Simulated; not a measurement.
Values are calculated unless marked as measured or tabulated.
All-electron atom: the dubnium ion Db4+ in [Hg] 5f14 6p5 6d1 7p1 (not the ground configuration). Code: a radial shooting solver on a logarithmic mesh with Libxc functionals. Model: Dirac Kohn-Sham, LDA (Slater exchange, VWN5 correlation), spin-unpolarised, spherical densities, point nucleus; open shells fill j = l - 1/2 first.

Radial electron density D(r) = 4 pi r^2 rho(r):

```
   r/bohr * D(r) (the largest magnitude, 208, reaches the edge; | marks zero)
 0.002642 |                                *
 0.003609 |                                       *
 0.004891 |                                            *
 0.006682 |                                              *
 0.009129 |                                            *
  0.01247 |                                        *
  0.01704 |                                        *
  0.02328 |                                               *
   0.0318 |                                                      *
   0.0431 |                                                   *
  0.05888 |                                            *
  0.08043 |                                                   *
   0.1099 |                                                     *
   0.1501 |                                      *
   0.2051 |                                       *
   0.2802 |                                     *
   0.3797 |                   *
   0.5188 |               *
   0.7087 |            *
   0.9682 |       *
    1.323 |   *
    1.807 |*
    2.469 *
    3.346 *
    4.571 *
    6.244 *
```

D(r) has 5 maxima, at r = 0.00658, 0.0342, 0.0982, 0.235, 0.536 bohr, and minima at 0.0149, 0.0603, 0.171, 0.479 bohr, inside which lie 2.18, 10.68, 30.39, 63.97 electrons.

Cost: the run behind this took 0.26 s (wall time) on one thread (processor not recorded).
